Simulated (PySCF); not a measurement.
C2H6Al2F4, singlet, geometry from GFN2-xTB (such geometries of metal compounds can be far from the true shape); TPSS/STO-3G (PySCF).

PySCF was given this input:
```python
from pyscf import gto, scf, dft

mol = gto.M(
    atom='''
Al    1.25537555   -0.04520550    0.01841484
Al   -1.25542875    0.04521618    0.01430249
C    -0.08384632    1.75854606   -0.19075182
H     0.88234424    2.03687963    0.27891306
H    -0.80184652    2.46316570    0.25456678
H    -0.00085581    2.03168938   -1.24984540
F     1.95803689    0.04930675    1.50313152
F     2.19298523    0.17648401   -1.31401683
C     0.08446437   -1.75867018   -0.18932952
H    -0.88324881   -2.03669797    0.27737232
H     0.80101176   -2.46299805    0.25878191
H     0.00491839   -2.03250526   -1.24850878
F    -1.96291507   -0.04832707    1.49678753
F    -2.18870037   -0.17734453   -1.32102635
''',
    basis='sto-3g',
    verbose=4,
)

mf = dft.RKS(mol)
mf.xc = 'tpss'
mf.diis_space = 12
mf.kernel()
```

It wrote (shortened):

```
PySCF version 2.14.0

[INPUT] verbose = 4
[INPUT] num. atoms = 14
[INPUT] num. electrons = 80
[INPUT] charge = 0
[INPUT] spin (= nelec alpha-beta = 2S) = 0
[INPUT] symmetry False subgroup None
[INPUT] Mole.unit = angstrom
[INPUT] Symbol           X                Y                Z      unit          X                Y                Z       unit  Magmom
[INPUT]  1 Al     1.255375550000  -0.045205500000   0.018414840000 AA    2.372315972975  -0.085426014324   0.034799004228 Bohr   0.0
[INPUT]  2 Al    -1.255428750000   0.045216180000   0.014302490000 AA   -2.372416506405   0.085446196599   0.027027788999 Bohr   0.0
[INPUT]  3 C     -0.083846320000   1.758546060000  -0.190751820000 AA   -0.158446581353   3.323170430833  -0.360468697562 Bohr   0.0
[INPUT]  4 H      0.882344240000   2.036879630000   0.278913060000 AA    1.667388961188   3.849144649405   0.527069295964 Bohr   0.0
[INPUT]  5 H     -0.801846520000   2.463165700000   0.254566780000 AA   -1.515270316736   4.654708572423   0.481061494612 Bohr   0.0
[INPUT]  6 H     -0.000855810000   2.031689380000  -1.249845400000 AA   -0.001617246515   3.839336498387  -2.361865504047 Bohr   0.0
[INPUT]  7 F      1.958036890000   0.049306750000   1.503131520000 AA    3.700153463895   0.093176253592   2.840506902001 Bohr   0.0
[INPUT]  8 F      2.192985230000   0.176484010000  -1.314016830000 AA    4.144141479916   0.333506444265  -2.483131931769 Bohr   0.0
[INPUT]  9 C      0.084464370000  -1.758670180000  -0.189329520000 AA    0.159614526584  -3.323404983640  -0.357780940095 Bohr   0.0
[INPUT] 10 H     -0.883248810000  -2.036697970000   0.277372320000 AA   -1.669098350748  -3.848801361758   0.524157719335 Bohr   0.0
[INPUT] 11 H      0.801011760000  -2.462998050000   0.258781910000 AA    1.513692848956  -4.654391759838   0.489026935892 Bohr   0.0
[INPUT] 12 H      0.004918390000  -2.032505260000  -1.248508780000 AA    0.009294410074  -3.840878288138  -2.359339658315 Bohr   0.0
[INPUT] 13 F     -1.962915070000  -0.048327070000   1.496787530000 AA   -3.709371888081  -0.091324926703   2.828518498364 Bohr   0.0
[INPUT] 14 F     -2.188700370000  -0.177344530000  -1.321026350000 AA   -4.136044268034  -0.335132591390  -2.496378004834 Bohr   0.0

nuclear repulsion = 568.377525704773
number of shells = 34
number of NR pGTOs = 162
number of NR cGTOs = 54
basis = sto-3g
ecp = {}

******** <class 'pyscf.dft.rks.RKS'> ********
method = RKS
initial guess = minao
damping factor = 0
level_shift factor = 0
DIIS = <class 'pyscf.scf.diis.CDIIS'>
diis_start_cycle = 1
diis_space = 12
diis_damp = 0
SCF conv_tol = 1e-09
SCF conv_tol_grad = None
SCF max_cycles = 50
direct_scf = True
direct_scf_tol = 1e-13
XC library pyscf.dft.libxc version 7.1.2
    S. Lehtola, C. Steigemann, M. J. T. Oliveira, and M. A. L. Marques,  SoftwareX 7, 1–5 (2018)
XC functionals = tpss
    J. Tao, J. P. Perdew, V. N. Staroverov, and G. E. Scuseria,  Phys. Rev. Lett. 91, 146401 (2003)
    J. P. Perdew, J. Tao, V. N. Staroverov, and G. E. Scuseria,  J. Chem. Phys. 120, 6898 (2004)
    J. Tao, J. P. Perdew, V. N. Staroverov, and G. E. Scuseria,  Phys. Rev. Lett. 91, 146401 (2003)
    J. P. Perdew, J. Tao, V. N. Staroverov, and G. E. Scuseria,  J. Chem. Phys. 120, 6898 (2004)
radial grids:
    Treutler-Ahlrichs [JCP 102, 346 (1995); DOI:10.1063/1.469408] (M4) radial grids

becke partition: Becke, JCP 88, 2547 (1988); DOI:10.1063/1.454033
pruning grids: <function nwchem_prune>
grids dens level: 3
symmetrized grids: False
atomic radii adjust function: <function treutler_atomic_radii_adjust>
small_rho_cutoff = 0
Set gradient conv threshold to 3.16228e-05
Initial guess from minao.
tot grids = 182496
init E= -951.795704262122
  HOMO = -0.430134310217763  LUMO = -0.0919485950763825  gap/eV = 9.20250
cycle= 1 E= -951.376072032464  delta_E= 0.42  |g|= 0.889  |ddm|= 4.37
  HOMO = 0.0711353786318958  LUMO = 0.13986403008102  gap/eV = 1.87020
cycle= 2 E= -949.924253566225  delta_E= 1.45  |g|=  2.5  |ddm|= 4.96
  HOMO = -0.0684533695755611  LUMO = 0.177232536501557  gap/eV = 6.68545
cycle= 3 E= -951.703486165914  delta_E= -1.78  |g|= 0.317  |ddm|= 3.54
  HOMO = -0.075381212539821  LUMO = 0.138111092603349  gap/eV = 5.80942
cycle= 4 E= -951.73112848292  delta_E= -0.0276  |g|= 0.113  |ddm|= 0.535
  HOMO = -0.0852567382816708  LUMO = 0.141641540005859  gap/eV = 6.17422
cycle= 5 E= -951.735452358765  delta_E= -0.00432  |g|= 0.0102  |ddm|= 0.164
  HOMO = -0.0863064970595969  LUMO = 0.142314005282646  gap/eV = 6.22108
cycle= 6 E= -951.735489635119  delta_E= -3.73e-05  |g|= 0.00325  |ddm|= 0.0182
  HOMO = -0.0864838179153028  LUMO = 0.142315086671962  gap/eV = 6.22594
cycle= 7 E= -951.735493867672  delta_E= -4.23e-06  |g|= 0.000559  |ddm|= 0.00631
  HOMO = -0.0865882880085196  LUMO = 0.142284320795706  gap/eV = 6.22794
cycle= 8 E= -951.735494000863  delta_E= -1.33e-07  |g|= 4.85e-05  |ddm|= 0.00112
  HOMO = -0.0865756619425025  LUMO = 0.142292727599552  gap/eV = 6.22783
cycle= 9 E= -951.735494002127  delta_E= -1.26e-09  |g|= 4.2e-06  |ddm|= 0.000106
  HOMO = -0.0865751248497318  LUMO = 0.142292336266939  gap/eV = 6.22780
cycle= 10 E= -951.735494002128  delta_E= -1.14e-12  |g|= 1.02e-07  |ddm|= 7.84e-06
  HOMO = -0.0865751130205881  LUMO = 0.142292330738545  gap/eV = 6.22780
Extra cycle  E= -951.73549400213  delta_E= -2.05e-12  |g|= 1.19e-07  |ddm|= 3.75e-07
converged SCF energy = -951.73549400213
```
